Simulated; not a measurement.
A nudged elastic band was laid between two geometries of CH₅ClGeO (9 atoms, charge 0, multiplicity 1).

Computed with RKS PBE-D4/def2-SVP.

| Quantity | Value |
| --- | --- |
| movable images | 5 |
| climbing image | yes |
| spring | 5.0 eV/Å² |
| optimiser | quadratic models (default) |
| start path | through a guess of the saddle point |
| force threshold | 0.05 eV/Å |
| iteration limit | 60 |
| end points | relaxed |

Image 0:

```xyz
9
Properties=species:S:1:pos:R:3
Ge 0.343 0.005 0.061
C 0.916 -0.023 1.917
H 0.030 -0.167 2.565
H 1.629 -0.852 2.084
H 1.403 0.938 2.172
H 1.460 0.191 -1.004
O -0.882 1.308 -0.050
H -1.274 1.350 -0.942
Cl -0.622 -1.904 -0.431
```

Image 6:

```xyz
9
Properties=species:S:1:pos:R:3
Ge -0.107 0.027 -1.370
C 1.405 -0.062 1.768
H 0.686 -0.901 1.724
H 1.867 -0.019 2.773
H 0.878 0.888 1.559
H 2.202 -0.216 1.014
O -0.866 1.464 -0.590
H -1.614 1.216 -0.005
Cl -1.448 -1.551 -0.500
```

Task: Which bonds break or form, and what moves?

Result: Bonds broken: Ge1–C2, Ge1–H6. Bonds formed: C2–H6. CH5ClGeO becomes CH4 + ClGeHO.

Task: What energy profile does the band end with?

Result: The run converged. The highest image is number 3 of 0 to 6, 2.78 eV above the first end and 2.75 eV above the last; the last end lies 0.03 eV above the first. The profile has 2 maxima (images 1, 3) with wells between them (image 2): this band takes more than one step, which may be the mechanism or a detour left from its start path. Neighbouring images differ by up to 2.8 eV, so the band resolves the path poorly. A vibrational analysis at the climbing image gives one clearly imaginary mode, 1146i cm⁻¹: a first-order saddle point. The orbitals stay closed-shell, which can raise the energy where a bond breaks towards radicals; this wasn't checked here.

```tsv
image	path coordinate (Å)	energy (eV)	Ge1–C2 (Å)	Ge1–H6 (Å)	C2–H6 (Å)
0	0.00	0.00	1.94	1.55	2.98
1	1.42	0.06	1.96	1.55	2.97
2	2.84	0.03	1.95	1.54	2.97
3	4.26	2.78	2.28	1.54	1.81
4	5.19	0.30	2.87	2.12	1.14
5	6.11	0.05	3.40	2.84	1.11
6	7.04	0.03	3.48	3.33	1.11
```

Task: What is the geometry of the highest image?

Result: 
```xyz
9
Properties=species:S:1:pos:R:3
Ge 0.397 -0.093 -0.583
C 0.883 0.042 1.641
H -0.094 -0.341 2.002
H 1.692 -0.587 2.060
H 1.036 1.111 1.881
H 1.789 -0.065 0.082
O -0.665 1.358 -0.569
H -1.233 1.337 0.227
Cl -0.804 -1.917 -0.367
```

The band took 33 iterations and roughly 5 core-minutes.

Run time: 2.9 min on 2 threads of Intel(R) Xeon(R) 6975P-C (Granite Rapids), on a shared host, peak memory 0.17 GiB.
